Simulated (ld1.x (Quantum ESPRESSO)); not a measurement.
# Tb (Z = 65): TM pseudisation with PBE, scalar-relativistic reference atom.

The input file (ld1.x (Quantum ESPRESSO) 7.5):

```
&input
   title='Tb', zed=65., rel=1, dft='PBE', iswitch=3,
   config='[Xe] 4f9 5d0 6s2 6p0',
   nld=4, rlderiv=3.20, eminld=-4.0, emaxld=5.0, deld=0.02
 /
 &inputp
   pseudotype=2, tm=.true., lloc=0,
   nlcc=.true., new_core_ps=.true., rcore=0.35,
   file_pseudopw='Tb.UPF', file_wfcaegen='ae.wfc', file_wfcncgen='nc.wfc', file_beta='beta', file_chi='chi'
 /
4
5P  2  1   6.00   0.00  2.20  2.20  0.0
5D  3  2   0.00   0.00  0.65  0.65  0.0
4F  4  3   9.00   0.00  1.05  1.05  0.0
6S  1  0   2.00   0.00  2.95  2.95  0.0
 &test
   configts(1)='4f9 5p6 5d0 6s2 6p0'
 /
```

Command:

```bash
ld1.x < Tb.in > Tb.out
```

The program printed (shortened: banner, matrices, multipoles, cross overlaps and the repeated all-electron block are left out):

```
Program LD1 v.7.5
     --------------------------- All-electron run ----------------------------

     Tb
     scalar relativistic calculation

     atomic number is 65.00
     dft =PBE   lsd =0 sic =0 latt =0  beta=0.20 tr2=1.0E-14
     Exchange-correlation= PBE
                           (   1   4   3   4   0   0   0)
     mesh =1263 r(mesh) =  99.54529 a.u. xmin = -7.00 dx = 0.01250
     1 Ry =  13.60569312 eV, c = 137.03599908

     n l     nl                  e(Ry)          e(Ha)          e(eV)
     1 0     1S 1( 2.00)     -3811.8057     -1905.9029    -51862.2592
     2 0     2S 1( 2.00)      -631.8709      -315.9354     -8597.0414
     2 1     2P 1( 6.00)      -561.4285      -280.7143     -7638.6239
     3 0     3S 1( 2.00)      -140.1452       -70.0726     -1906.7726
     3 1     3P 1( 6.00)      -118.4253       -59.2126     -1611.2582
     4 0     4S 1( 2.00)       -27.7556       -13.8778      -377.6348
     4 1     4P 1( 6.00)       -20.6065       -10.3033      -280.3658
     3 2     3D 1(10.00)       -90.1443       -45.0722     -1226.4764
     5 0     5S 1( 2.00)        -3.4900        -1.7450       -47.4834
     5 1     5P 1( 6.00)        -1.8249        -0.9125       -24.8292
     4 2     4D 1(10.00)       -10.7983        -5.3992      -146.9188
     4 3     4F 1( 9.00)        -0.2226        -0.1113        -3.0293
     5 2     5D 1( 0.00)        -0.0956        -0.0478        -1.3001
     6 0     6S 1( 2.00)        -0.2723        -0.1361        -3.7045
     6 1     6P 1( 0.00)        -0.0861        -0.0431        -1.1719

     final scf error:  9.3E-15 reached in  29 iterations

     Etot =  -23417.890058 Ry,  -11708.945029 Ha, -318616.625721 eV

     Ekin =   25206.987023 Ry,   12603.493512 Ha,  342958.529995 eV
     Encl =  -57232.422066 Ry,  -28616.211033 Ha, -778686.771319 eV
     Eh   =    9119.289929 Ry,    4559.644965 Ha,  124074.260275 eV
     Exc  =    -511.744945 Ry,    -255.872472 Ha,   -6962.644673 eV

     normalization and overlap integrals

     s(1S/1S) =  1.000000  <r> =   0.0215  <r2> =    0.0006  r(max) =   0.0136
     s(2S/2S) =  1.000000  <r> =   0.0915  <r2> =    0.0099  r(max) =   0.0772
     s(2P/2P) =  1.000000  <r> =   0.0809  <r2> =    0.0080  r(max) =   0.0632
     s(3S/3S) =  1.000000  <r> =   0.2393  <r2> =    0.0655  r(max) =   0.2205
     s(3P/3P) =  1.000000  <r> =   0.2381  <r2> =    0.0657  r(max) =   0.2150
     s(4S/4S) =  1.000000  <r> =   0.5414  <r2> =    0.3309  r(max) =   0.5031
     s(4P/4P) =  1.000000  <r> =   0.5736  <r2> =    0.3743  r(max) =   0.5289
     s(3D/3D) =  1.000000  <r> =   0.2165  <r2> =    0.0551  r(max) =   0.1761
     s(5S/5S) =  1.000000  <r> =   1.3267  <r2> =    1.9829  r(max) =   1.1772
     s(5P/5P) =  1.000000  <r> =   1.5733  <r2> =    2.8232  r(max) =   1.3507
     s(4D/4D) =  1.000000  <r> =   0.6238  <r2> =    0.4517  r(max) =   0.5491
     s(4F/4F) =  1.000000  <r> =   0.9101  <r2> =    1.1651  r(max) =   0.5561
     s(5D/5D) =  1.000000  <r> =   3.4626  <r2> =   15.4701  r(max) =   2.1183
     s(6S/6S) =  1.000000  <r> =   4.1636  <r2> =   19.7612  r(max) =   3.5364
     s(6P/6P) =  1.000000  <r> =   5.9742  <r2> =   41.2636  r(max) =   4.8337

     ------------------------ End of All-electron run ------------------------

     --------------------- Generating NC pseudopotential ---------------------

      Generating local pot.: lloc=0, matching radius rcloc =   2.9500

      Computing core charge for nlcc:

       r > 0.35 : true rho core
      Core charge pseudized with two Bessel functions
      Integrated core pseudo-charge :  35.46

      Wfc   5P  rcut= 2.227  Using Troullier-Martins method

      Wfc   5D  rcut= 0.654  Using Troullier-Martins method

      Wfc   4F  rcut= 1.052  Using Troullier-Martins method

     ------------------- End of pseudopotential generation -------------------

     Computing logarithmic derivative in   3.22000

       Warning: n=3, l=2 expected 0 nodes, found 1
       Setting wfc to zero for this iteration
       (This warning will only be printed once per wavefunction)

     Computing logarithmic derivative in   3.22000
     Computing the partial wave expansion
       no projector for channel:   0
     R is outside the sphere for l=    1 j= 0.00
     R is outside the sphere for l=    2 j= 0.00
     R is outside the sphere for l=    3 j= 0.00

     ---------------------- Testing the pseudopotential ----------------------

     Tb
     scalar relativistic calculation

     atomic number is 65.00   valence charge is 17.00
     dft =PBE   lsd =0 sic =0 latt =0  beta=0.20 tr2=1.0E-14
     mesh =1263 r(mesh) =  99.54529 xmin = -7.00 dx = 0.01250

     n l     nl             e AE (Ry)        e PS (Ry)    De AE-PS (Ry)
     4 3     4F   1( 9.00)       -0.22265       -0.22259       -0.00006
     2 1     5P   1( 6.00)       -1.82491       -1.82491        0.00000
     3 2     5D   1( 0.00)       -0.09556       -0.09556        0.00000
     1 0     6S   1( 2.00)       -0.27228       -0.27228        0.00000
     3 1     6P   1( 0.00)       -0.08613       -0.06973       -0.01640  !

     eps = 3.9E-15  iter = 35

     Etot =  -23417.890058 Ry,  -11708.945029 Ha, -318616.625721 eV
     Etotps =  -384.025495 Ry,    -192.012748 Ha,   -5224.933037 eV

     Ekin =     307.220683 Ry,     153.610341 Ha,    4179.950333 eV
     Encl =    -337.424242 Ry,    -168.712121 Ha,   -4590.890686 eV
     Ehrt =     194.153313 Ry,      97.076657 Ha,    2641.590399 eV
     Ecxc =    -217.486532 Ry,    -108.743266 Ha,   -2959.055011 eV
     (Ecc =    -179.700981 Ry,     -89.850490 Ha,   -2444.956398 eV)
     Epseu=    -330.488718 Ry,    -165.244359 Ha,   -4496.528072 eV

     ---------------------- End of pseudopotential test ----------------------
```

Generation and configuration tests took about 3.5 s on one core of a shared server CPU.
